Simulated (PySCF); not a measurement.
**Inner-shell spinors of the heavy atoms in SMILES [O+]#[C-]->[W](<-[C-]#[O+])(<-[C-]#[O+])(<-[C-]#[O+])(<-[C-]#[O+])<-[C-]#[O+], C₆O₆W**

Geometry:
| atom | x (Å) | y (Å) | z (Å) |
| --- | --- | --- | --- |
| W1 | 0.003 | -0.004 | 0.002 |
| C2 | -0.016 | -0.015 | 2.074 |
| O3 | -0.030 | -0.021 | 3.216 |
| C4 | 0.020 | 0.008 | -2.070 |
| O5 | 0.029 | 0.015 | -3.212 |
| C6 | 2.075 | 0.002 | 0.020 |
| O7 | 3.217 | 0.005 | 0.031 |
| C8 | -2.069 | -0.010 | -0.018 |
| O9 | -3.211 | -0.014 | -0.031 |
| C10 | 0.002 | 2.068 | 0.012 |
| O11 | 0.000 | 3.210 | 0.018 |
| C12 | 0.004 | -2.077 | -0.008 |
| O13 | 0.006 | -3.219 | -0.012 |

[PySCF 2.14 with density-fitted X2C routines: core levels; BHandHLYP/pcJ-1 (dyall-v2z on W), isolated molecule, finite nuclei, structure from PBE0-D3(BJ)/def2-SVP]

Spinor energies are not binding energies: they lack relaxation and carry the functional's self-interaction error, while the splittings of deep shells compare well with spectra.

Question: List the spinor energies −ε of W1 between 25 eV and 9 keV with their spin–orbit splittings (spin–orbit X2C-1e with SNSO screening).

Answer: 
```csv
shell,−ε (eV),splitting (eV)
3s,2812.4,
3p1/2,2573.2,295.51
3p3/2,2277.7,
3d3/2,1876.9,63.97
3d5/2,1812.9,
4s,596.4,
4p1/2,496.5,69.02
4p3/2,427.4,
4d3/2,263.00,12.97
4d5/2,250.03,
4f5/2,41.83,2.35
4f7/2,39.48,
5s,86.44,
5p1/2,55.51,10.10
5p3/2,45.41,
```

Run time: the BHandHLYP/pcJ-1 W:dyall-v2z NMR shielding run behind this (13 atoms in its input) took 39 min of wall time on 2 threads of Arm Neoverse V2, with a peak memory of 4.5 GiB. The host was shared, so the time is rough.
